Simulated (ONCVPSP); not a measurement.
Yb: ONCV pseudisation with PBE, scalar-relativistic reference atom.

ONCVPSP 4.0.1 input, shortened (lines: element, Z, core and valence counts, functional; n l f; lmax; l rc ep ncon nbas qcut; lloc lpopt rc5 dvloc0; l nproj debl; icmod fcfact rcfact), PBE, scalar-relativistic:

```
  Yb 70.00   10    4        4      upf
    1    0    2.00
    2    0    2.00
    2    1    6.00
    3    0    2.00
    3    1    6.00
    3    2   10.00
    4    0    2.00
    4    1    6.00
    4    2   10.00
    4    3   13.00
    5    0    2.00
    5    1    6.00
    5    2    1.00
    6    0    2.00
    2
    0    2.15    0.00    3    8    6.10
    1    2.35    0.00    3    6    4.80
    2    2.70    0.00    3    7    4.60
    4    5    1.50    1.00
    0    3    0.90
    1    2    3.20
    2    2    3.50
    3    5.50    1.20
```

(1) Estimate the cutoffs (Ha) at which the residual kinetic energy of the hardest occupied pseudo-wave falls to 1 and 0.1 mHa per electron.

(2) Does the potential have ghost states?

Results:

(1) 11 Ha and 13 Ha.

(2) No bound ghost flagged; GHOST(+) flagged for s at 247.9 eV.

Its largest configuration-test error is +19 meV (5s2 5p6 5d1 6s0). 1 of 4 tests not solved or not reliable.

The ONCVPSP run behind this took 5.2 s of wall time on one thread (processor not recorded).
